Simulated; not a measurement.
Excited configurations of Fr II: one electron is placed in a higher orbital outside [Hg] 6p5. The ground configuration is [Rn]. Method: Dirac Kohn-Sham, BLYP, spin-unpolarised, spherical densities, finite nucleus; open shells fill j = l - 1/2 first; Fermi nuclear charge, rms radius 5.6951 fm; computed with a radial shooting solver on a logarithmic mesh with Libxc functionals. Excitation = E - E(ground); binding = E(ion) - E, where the ion is the core of charge +2; n* = 2/sqrt(2 binding) in atomic units, and the quantum defect is n - n*.

[
 {"outer orbital": "5f5/2", "excitation (eV)": "16.324", "binding (eV)": "4.175", "n*": "3.610", "quantum defect": "1.390", "eigenvalue (eV)": "-2.292"},
 {"outer orbital": "6d3/2", "excitation (eV)": "12.252", "binding (eV)": "8.248", "n*": "2.569", "quantum defect": "3.431", "eigenvalue (eV)": "-5.371"},
 {"outer orbital": "6f5/2", "excitation (eV)": "17.419", "binding (eV)": "3.080", "n*": "4.203", "quantum defect": "1.797", "eigenvalue (eV)": "-2.173"},
 {"outer orbital": "7p1/2", "excitation (eV)": "13.171", "binding (eV)": "7.328", "n*": "2.725", "quantum defect": "4.275", "eigenvalue (eV)": "-5.409"},
 {"outer orbital": "7d3/2", "excitation (eV)": "16.325", "binding (eV)": "4.174", "n*": "3.611", "quantum defect": "3.389", "eigenvalue (eV)": "-3.121"},
 {"outer orbital": "7f5/2", "excitation (eV)": "18.347", "binding (eV)": "2.153", "n*": "5.028", "quantum defect": "1.972", "eigenvalue (eV)": "-1.611"}
]

The Delta-SCF ionisation energy is 20.499 eV (NIST Atomic Spectra Database: 22 eV, semi-empirical). Self-interaction in the functional shifts the binding energies and quantum defects, so they are the method's values and not measured ones. Spin polarisation and multiplet splitting are left out, so open shells lie too high by an amount that depends on their filling.

Beside tabulated values, note that spin-unpolarised runs miss the spin-polarisation part of the exchange energy of open shells.

Time and hardware: 8 timed runs behind this needed 0.18 to 0.34 s of wall time each (median 0.23 s), on one thread (processor not recorded).
